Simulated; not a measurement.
Input (PBE/def2-TZVP):

Input:
```yaml
crystal:
  periodic: [false, false, false]
  atoms:
    - {symbol: Ta, position_ang: [-0.00000000, -0.00000000, -0.16506732]}
    - {symbol: O, position_ang: [0.00000000, 0.00000000, 1.50623933]}
basis:
  gaussian:
    orbitals: def2-TZVP
hamiltonian:
  xc: {name: PBE}
total_charge: 1
magnetization: {spin_polarized: true, initial_magnetization: 2}
relax: {f_tol: 0.003, max_steps: 100}
```

End of the output:

```
mean field -3589.18513429 eV, -131.9001208480 hartree, gradient 1.4e-5 eV, S^2 2.012046; 0 other end points of the search recorded, 0 dependent functions left out
the calculation of the forces begins
reference -3589.18517261 eV, -131.9001222564 hartree; 11, 9 occupied and 60, 62 virtual orbitals, 488 factors
relax step   3: F+E_penalty+E_count = -3589.18513429 eV  Δ(F+E_penalty+E_count) = -1.755e-5 eV  max|allowed force component| = 3.687e-4 eV/Å  Δτ_max = 0.0004 Å  (31 SCF iters, accepted)
integrals: 0.01 GiB planned
488 factors; their error is unknown
mean field: 0.17 GiB planned
mean field evaluation 96: about -3588.3426 eV, gradient 2.7e-3 eV
mean field -3589.18513429 eV, -131.9001208480 hartree, gradient 1.4e-5 eV, S^2 2.012046; 4 other end points of the search recorded, 0 dependent functions left out
the calculation of the forces begins
reference -3589.18517261 eV, -131.9001222564 hartree; 11, 9 occupied and 60, 62 virtual orbitals, 488 factors
Total energy: -3589.18517261 eV, -131.9001222564 hartree
Atom 0 at     0.000000     0.000000    -0.168688 Å, force     0.000000    -0.000000    -0.000369 eV/Å
Atom 1 at    -0.000000    -0.000000     1.509860 Å, force    -0.000000     0.000000     0.000369 eV/Å
Dipole moment:    -0.000000    -0.000000    -0.776590 e Å
```

The spin state was set by rule; other spins were not relaxed.
